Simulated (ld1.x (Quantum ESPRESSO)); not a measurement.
# Pseudopotential generation for molybdenum (Mo): ultrasoft, PBE, scalar-relativistic.

ld1.x (Quantum ESPRESSO) 7.5 was run on this input:

```
&input
   title='Mo', zed=42., rel=1, dft='PBE', iswitch=3,
   config='[Kr] 4d5 4f-2 5s0 5p0',
   nld=4, rlderiv=4.55, eminld=-3.0, emaxld=5.0, deld=0.02
 /
 &inputp
   pseudotype=3, tm=.true., lloc=-1, rcloc=3.40,
   nlcc=.true., new_core_ps=.true., rcore=2.15,
   file_pseudopw='Mo.UPF', file_wfcaegen='ae.wfc', file_wfcncgen='nc.wfc', file_beta='beta', file_chi='chi', file_wfcusgen='us.wfc'
 /
8
5S  1  0   0.00   0.00  2.00  2.75  0.0
5S  1  0   0.00   0.60  2.00  2.75  0.0
5P  2  1   0.00   0.00  3.30  4.20  0.0
5P  2  1   0.00   0.60  3.30  4.20  0.0
4D  3  2   5.00   0.00  2.30  2.50  0.0
4D  3  2   0.00  -0.30  2.30  2.50  0.0
4F  4  3  -2.00   0.35  3.30  3.50  0.0
4F  4  3  -2.00   3.15  3.30  3.50  0.0
 &test
   configts(1)='4d5 5s0 5p0'
 /
```

Command:

```bash
ld1.x < Mo.in > Mo.out
```

The program printed (shortened: banner, matrices, multipoles, cross overlaps and the repeated all-electron block are left out):

```
Program LD1 v.7.5
     --------------------------- All-electron run ----------------------------

     Mo
     scalar relativistic calculation

     atomic number is 42.00
     dft =PBE   lsd =0 sic =0 latt =0  beta=0.20 tr2=1.0E-14
     Exchange-correlation= PBE
                           (   1   4   3   4   0   0   0)
     mesh =1229 r(mesh) = 100.71859 a.u. xmin = -7.00 dx = 0.01250
     1 Ry =  13.60569312 eV, c = 137.03599908

     n l     nl                  e(Ry)          e(Ha)          e(eV)
     1 0     1S 1( 2.00)     -1457.4386      -728.7193    -19829.4622
     2 0     2S 1( 2.00)      -206.2591      -103.1296     -2806.2980
     2 1     2P 1( 6.00)      -184.4406       -92.2203     -2509.4421
     3 0     3S 1( 2.00)       -35.5165       -17.7583      -483.2266
     3 1     3P 1( 6.00)       -28.3659       -14.1829      -385.9374
     4 0     4S 1( 2.00)        -5.2268        -2.6134       -71.1139
     4 1     4P 1( 6.00)        -3.3287        -1.6643       -45.2888
     3 2     3D 1(10.00)       -16.7330        -8.3665      -227.6640
     4 2     4D 1( 5.00)        -0.7654        -0.3827       -10.4139
     5 0     5S 1( 0.00)        -0.7224        -0.3612        -9.8285
     5 1     5P 1( 0.00)        -0.4342        -0.2171        -5.9078

     final scf error:  7.6E-15 reached in  26 iterations

     Etot =   -8096.737397 Ry,   -4048.368698 Ha, -110161.724320 eV

     Ekin =    8348.452499 Ry,    4174.226250 Ha,  113586.482755 eV
     Encl =  -19493.232400 Ry,   -9746.616200 Ha, -265218.938004 eV
     Eh   =    3294.698294 Ry,    1647.349147 Ha,   44826.653923 eV
     Exc  =    -246.655791 Ry,    -123.327895 Ha,   -3355.922994 eV

     normalization and overlap integrals

     s(1S/1S) =  1.000000  <r> =   0.0352  <r2> =    0.0017  r(max) =   0.0229
     s(2S/2S) =  1.000000  <r> =   0.1537  <r2> =    0.0279  r(max) =   0.1303
     s(2P/2P) =  1.000000  <r> =   0.1339  <r2> =    0.0219  r(max) =   0.1041
     s(3S/3S) =  1.000000  <r> =   0.4289  <r2> =    0.2107  r(max) =   0.3819
     s(3P/3P) =  1.000000  <r> =   0.4306  <r2> =    0.2158  r(max) =   0.3771
     s(4S/4S) =  1.000000  <r> =   1.1086  <r2> =    1.3939  r(max) =   0.9874
     s(4P/4P) =  1.000000  <r> =   1.2388  <r2> =    1.7618  r(max) =   1.0777
     s(3D/3D) =  1.000000  <r> =   0.4153  <r2> =    0.2074  r(max) =   0.3246
     s(4D/4D) =  1.000000  <r> =   1.8922  <r2> =    4.3976  r(max) =   1.3838
     s(5S/5S) =  1.000000  <r> =   3.2673  <r2> =   12.1075  r(max) =   2.7866
     s(5P/5P) =  1.000000  <r> =   4.1847  <r2> =   19.9276  r(max) =   3.5336

     ------------------------ End of All-electron run ------------------------

     --------------------- Generating US pseudopotential ---------------------

      Generating local potential from pseudized AE potential:
      Matching radius rcloc =   3.4000

      Local pseudo, rcloc= 3.361 Estimated cut-off energy=     2.06 Ry

      Computing core charge for nlcc:

       r > 2.17 : true rho core
      Core charge pseudized with two Bessel functions
      Integrated core pseudo-charge :   6.23

      Wfc   5S  rcut= 1.988  Using Troullier-Martins method
      Wfc-us  5S rcutus= 2.752  Estimated cut-off energy=     5.82 Ry

      Wfc   5S  rcut= 1.988  Using Troullier-Martins method
      Wfc-us  5S rcutus= 2.752  Estimated cut-off energy=     8.14 Ry

      Wfc   5P  rcut= 3.278  Using Troullier-Martins method
      Wfc-us  5P rcutus= 4.209  Estimated cut-off energy=     4.37 Ry

      Wfc   5P  rcut= 3.278  Using Troullier-Martins method
      Wfc-us  5P rcutus= 4.209  Estimated cut-off energy=     8.32 Ry

      Wfc   4D  rcut= 2.310  Using Troullier-Martins method
      Wfc-us  4D rcutus= 2.490  Estimated cut-off energy=    18.82 Ry

      Wfc   4D  rcut= 2.310  Using Troullier-Martins method
      Wfc-us  4D rcutus= 2.490  Estimated cut-off energy=    23.59 Ry

      Wfc   4F  rcut= 3.278  Using Troullier-Martins method
      Wfc-us  4F rcutus= 3.534  Estimated cut-off energy=    11.85 Ry

      Wfc   4F  rcut= 3.278  Using Troullier-Martins method
      Wfc-us  4F rcutus= 3.534  Estimated cut-off energy=    13.05 Ry

     ------------------- End of pseudopotential generation -------------------

     Computing logarithmic derivative in   4.56583
     Computing logarithmic derivative in   4.56583
     Computing the partial wave expansion
     R is outside the sphere for l=    0 j= 0.00
     R is outside the sphere for l=    0 j= 0.00
     R is outside the sphere for l=    1 j= 0.00
     R is outside the sphere for l=    1 j= 0.00
     R is outside the sphere for l=    2 j= 0.00
     R is outside the sphere for l=    2 j= 0.00
     R is outside the sphere for l=    3 j= 0.00
     R is outside the sphere for l=    3 j= 0.00

     ---------------------- Testing the pseudopotential ----------------------

     Mo
     scalar relativistic calculation

     atomic number is 42.00   valence charge is  6.00
     dft =PBE   lsd =0 sic =0 latt =0  beta=0.20 tr2=1.0E-14
     mesh =1229 r(mesh) = 100.71859 xmin = -7.00 dx = 0.01250

     n l     nl             e AE (Ry)        e PS (Ry)    De AE-PS (Ry)
     3 2     4D   1( 5.00)       -0.76541       -0.76541        0.00000
     1 0     5S   1( 0.00)       -0.72238       -0.72238        0.00000
     2 1     5P   1( 0.00)       -0.43422       -0.43422        0.00000

     eps = 4.1E-16  iter =  3

     Etot =   -8096.737397 Ry,   -4048.368698 Ha, -110161.724320 eV
     Etotps =   -22.017953 Ry,     -11.008976 Ha,    -299.569511 eV

     Ekin =       9.407906 Ry,       4.703953 Ha,     128.001088 eV
     Encl =     -29.296292 Ry,     -14.648146 Ha,    -398.596365 eV
     Ehrt =      11.989657 Ry,       5.994829 Ha,     163.127597 eV
     Ecxc =     -11.816949 Ry,      -5.908474 Ha,    -160.777777 eV
     (Ecc =      -6.667783 Ry,      -3.333892 Ha,     -90.719812 eV)
     Epseu=      -2.302276 Ry,      -1.151138 Ha,     -31.324054 eV

     ---------------------- End of pseudopotential test ----------------------
```

Generation and configuration tests took about 1.5 s on one core of a shared server CPU.
